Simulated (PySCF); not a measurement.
Pa³⁺ (protactinium, charge +3): HSE06 calculation

Configuration: [Rn] 5f2, one real determinant. Calculation: PySCF 2.14, in cc-pVDZ-X2C (9s8p6d4f1g, 100 functions); the spin-free X2C one-electron Hamiltonian (Gaussian nucleus).

| Item | Value |
| --- | --- |
| Total energy | -27208.66 hartree |
| One-electron energy | -36871.09 hartree |
| Hartree (Coulomb) energy | 10137.49 hartree |
| Exchange-correlation energy | -475.05 hartree |
| ⟨S²⟩ | 2.0013 |
| ⟨L²⟩ | 24.015 |
| Sum of ⟨r⟩ | 46.49 bohr |
| Sum of ⟨r²⟩ | 52.22 bohr² |
| Traceless quadrupole moment −½Σ⟨3z² − r²⟩ along its main axis | -0.522 e·bohr² |
| Langevin diamagnetic susceptibility | -41.4 ×10⁻⁶ cm³/mol |
| Time after the integrals | roughly 40 core-seconds |

```tsv
shell	electrons	mean orbital energy (eV)	spread (eV)	rms radius, mean of both spins (bohr)
1s α	1	-112596.0	0	0.0155
1s β	1	-112596.0	0	0.0155
2s α	1	-21020.9	0	0.0629
2s β	1	-21020.9	0	0.0629
2p α	3	-17682.0	0.062	0.0591
2p β	3	-17682.0	0.066	0.0591
3s α	1	-5326.1	0	0.160
3s β	1	-5325.9	0	0.160
3p α	3	-4388.0	0.232	0.165
3p β	3	-4387.8	0.326	0.165
3d α	5	-3496.7	0.187	0.152
3d β	5	-3496.5	0.314	0.152
4s α	1	-1375.0	0	0.346
4s β	1	-1374.8	0	0.346
4p α	3	-1064.9	0.481	0.372
4p β	3	-1064.8	0.530	0.372
4d α	5	-728.97	0.498	0.390
4d β	5	-728.85	0.589	0.390
4f α	7	-378.93	0.487	0.392
4f β	7	-378.70	0.655	0.392
5s α	1	-323.45	0	0.724
5s β	1	-322.78	0	0.724
5p α	3	-227.21	0.716	0.812
5p β	3	-226.28	1.153	0.812
5d α	5	-118.98	0.568	0.968
5d β	5	-117.61	1.431	0.968
6s α	1	-70.296	0	1.60
6s β	1	-69.085	0	1.60
6p α	3	-46.035	0.393	1.93
6p β	3	-45.052	0.945	1.93
5f α	2	-26.161	0.156	1.62
```

⟨L²⟩ = 24.02 against 30 for a pure H term, so this real determinant mixes terms. Spin-orbit coupling, absent here, splits the open shell strongly.

Densities and radii are taken from the X2C orbitals without a picture-change correction, which distorts them close to the nucleus.
